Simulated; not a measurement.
## What each rung costs, and what it gives

Saddle point of CH$_{4}$F$_{2}$Si, closed shell (CH₄F₂Si ([CH3][SiH]([F])[F]) → CH₂F₂Si ([CH2][Si]([F])[F]) + H₂; bonds formed: H2–H4; bonds broken: Si1–H2, C3–H4), PBE0-D4/def2-TZVP structure:

```xyz
8
angstrom
Si -0.4471 0.2404 0.4626
H 0.1242 -1.3268 1.0081
C 0.4502 0.3413 -0.9917
H 0.5184 -1.0688 0.1773
F -0.0275 0.9578 1.7989
F -1.9594 -0.1901 0.5268
H -0.0172 0.1139 -1.9434
H 1.3583 0.9324 -1.0386
```

Barriers are electronic and count from the start structure reached by relaxing down the imaginary mode.

Computed with an electronic-structure code (basis: as named in each row); correlated methods freeze the cores. B3LYP uses VWN-RPA correlation. Extrapolation: Hartree–Fock as exp(−7.88 √X), correlation as X^−2.97.

Times are rough, for one single point on 2 threads of a shared host (AMD EPYC 9R45).

The estimate by CCSD(T) at an estimated basis limit (MP2 extrapolated from triple and quadruple zeta, plus CCSD(T) − MP2 in triple zeta) is 385.0 kJ/mol.

```csv
method,basis,time (s),barrier (kJ/mol),method less estimate
HF,STO-3G,under 1,810.9,425.9
PBE-D4,STO-3G,under 1,600.8,215.8
SPW92,def2-SVP,under 1,339.9,-45.1
PBE-D4,def2-SVP,under 1,353.8,-31.2
B3LYP-D4,6-31G,under 1,471.5,86.5
PBE0-D4,def2-SVP,under 1,382.5,-2.5
SPW92,def2-TZVPP,under 1,328.7,-56.3
PBE-D4,def2-TZVPP,under 1,343.2,-41.8
BLYP-D4,def2-TZVPP,1,354.1,-30.9
BHLYP-D4,def2-TZVPP,1,404.6,19.6
B3LYP-D4,def2-TZVPP,1,374.6,-10.4
CCSD(T),def2-SVP,1,412.3,27.3
PBE0-D4,def2-TZVPP,1,369.5,-15.5
wB97M-V,def2-SVP,2,392.7,7.7
CAM-B3LYP-D4,def2-TZVPP,2,388.0,3.0
r2SCAN-D4,def2-TZVPP,2,359.2,-25.8
r2SCAN0-D4,def2-TZVPP,2,378.1,-6.9
RPA on PBE,def2-TZVPP,2,384.3,-0.7
B2PLYP,def2-TZVPP,2,381.8,-3.2
PBE-QIDH,def2-TZVPP,2,388.4,3.4
wB97X-V,def2-TZVPP,3,392.1,7.1
B97M-V,def2-TZVPP,3,360.4,-24.6
wB97M-V,def2-TZVPP,3,381.8,-3.2
MP2,def2-QZVPP,7,384.2,-0.8
CCSD(T),def2-TZVPP,25,387.7,2.6
```

All methods are single points on the PBE0-D4 structures.

T1 diagnostic: at most 0.014.

Labels in which every atom is bracketed show which atoms are joined, not bond orders.
